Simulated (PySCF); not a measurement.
# Tb(CH3)3 at several levels of theory

Computed with PySCF 2.14.0 (density fitting, no spin-orbit coupling) at the geometry relaxed with PBE:

```xyz
13
Tb(CH3)3 (singlet in the valence; each metal's 4f electrons, 8 of them, lie in its core potential, out of spins and levels; a saddle point, relaxed within its symmetry)
Tb    0.0000    0.0000   -0.9334
C     2.1613   -0.0059    0.0462
H     2.9799    0.3803   -0.6062
H     2.1611    0.6333    0.9596
H     2.4612   -1.0286    0.3716
C    -1.0755    1.8747    0.0462
H    -1.8192    2.3905   -0.6062
H    -1.6290    1.5550    0.9596
H    -0.3398    2.6458    0.3716
C    -1.0858   -1.8688    0.0462
H    -1.1606   -2.7708   -0.6062
H    -0.5321   -2.1883    0.9596
H    -2.1214   -1.6172    0.3716
```

```csv
level,basis,state,HOMO (eV),gap (eV),charge on Tb1 (e),population of f-type functions on Tb1 (polarisation alone where 4f lies in the core),dipole about the centre of mass (D),largest force component (eV/Å)
PBE,"Tb lcecp-1-SVP with ECP54, C def2-SVP, H def2-SVP",singlet,-4.95,2.75,0.87,0.03,4.25,0.01
revPBE,the same,singlet,-4.91,2.77,0.91,0.03,4.35,0.10
PBE,"Tb lcecp-1-TZVP with ECP54, C def2-TZVP, H def2-TZVP",singlet,-5.09,2.78,1.35,0.03,4.56,0.31
```

In the lcecp rows the 4f levels are missing from HOMO and gap, and the state counts the valence alone.

Charges are Mulliken's, which hang on the basis. The relaxation used the grid (50, 194), these runs (75, 302) or, all-electron (x2c bases, spin-free X2C Hamiltonian), (99, 590).

A further run in the first row's basis gives HOMO (eV) -4.80, gap (eV) 2.56, charge on Tb1 (e) 0.82, population of f-type functions on Tb1 (polarisation alone where 4f lies in the core) 0.02, dipole about the centre of mass (D) 4.22, largest force component (eV/Å) 0.34. Which level was it?
A. BLYP
B. TPSSh
C. PBE0

A. The others give HOMO -5.51 eV (TPSSh); -6.17 eV (PBE0).

In the first row's basis the gap widens with exact exchange: 2.6 to 2.8 eV for BLYP, PBE, revPBE (none); 3.7 to 4.5 eV for TPSSh, PBE0 (a fixed share).

An lcecp potential fixes the number of 4f electrons, so in runs with it no electron can move into or out of that shell.

Timing: 5 timed runs behind this (inputs of 13 atoms) took 8.1 to 32 s of wall time each (median 14 s), on 2 threads of Arm Neoverse V2. The hosts were shared with other jobs, which can slow a run.
